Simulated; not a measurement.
Reactions of CH$_{6}$FNOSi, SMILES `NC(O)[SiH2]F`.

Program: an electronic-structure code. Geometries: PBE0-D4/def2-TZVP. ΔE: electronic, gas phase. CCSD(T)/CBS adds triple-zeta CCSD(T) − MP2 to the extrapolated MP2 energy (def2 sets, frozen cores). This one scheme is used for every species, atoms too. For atomizations the MP2-based limit and the directly extrapolated one differ by several kJ/mol either way, and by 10 to 25 for some Ge, Se and Sn compounds, so smaller differences from it don't rank the levels. Functionals use def2-TZVPP. No spin–orbit coupling; open shells (•) take unrestricted orbitals. Spin–orbit coupling would lower the free atoms: a little for C, F, O, Si. def2 core potentials past Kr. Bonds to Br, Te are less sure, by a few kJ/mol each and by 10 to 20 or more in all where they break to atoms, as the def2 sets lack core-valence functions. Scalar relativity is left out up to krypton. One conformer a species, not always the lowest.

| reaction | CCSD(T)/CBS(def2) (eV) |
| --- | --- |
| `NC(O)[SiH2]F` + CH₄ → `C[SiH2]C(N)O` + H–F | 1.39 |
| `NC(O)[SiH2]F` → `NC(F)[SiH2]O` | 0.31 |
| `NC(O)[SiH2]F` + BH₃ → `B[SiH2]C(N)O` + H–F | 1.71 |
| `NC(O)[SiH2]F` → C• + F• + 6 H• + N• + O• + Si• | 41.23 |
| `NC(O)[SiH2]F` + `N[SiH3]` → `NC(O)N[SiH3]` + `F[SiH3]` | 0.12 |
| `NC(O)[SiH2]F` + NH₃ → `NC(N)O` + `F[SiH3]` | ? |
| `NC(O)[SiH2]F` + H₂Te → `NC([TeH])[SiH2]F` + H₂O | -0.69 |
| `NC(O)[SiH2]F` + H₂S → `NC(O)[SiH2]S` + H–F | ? |
| `NC(O)[SiH2]F` + H₂S → `OC(S)[SiH2]F` + NH₃ | ? |
| `NC(O)[SiH2]F` + HBr → `OC(Br)[SiH2]F` + NH₃ | -0.19 |

Task: Fill in the missing values. (Best estimate.)

Result: The calculation gave: `NC(O)[SiH2]F` + NH₃ → `NC(N)O` + `F[SiH3]`: +0.17 eV; `NC(O)[SiH2]F` + H₂S → `NC(O)[SiH2]S` + H–F: +0.65 eV; `NC(O)[SiH2]F` + H₂S → `OC(S)[SiH2]F` + NH₃: -0.24 eV.

Largest T1 diagnostic: 0.012, for `B[SiH2]C(N)O`.

Wall-clock times of runs on species here (2 to 14 atoms): PBE0-D4/def2-TZVPP single point (20 runs), 0.15 to 7.5 s each on 2 to 4 threads; CCSD(T)/def2-TZVPP single point (20 runs), 0.25 s to 4.8 min each on 2 to 4 threads, plus one NVIDIA H100 GPU for one of the runs. They ran on various AMD EPYC, Arm Neoverse and Intel Xeon processors (where recorded). Some hosts and some GPUs were shared with other jobs. The program was a development build.
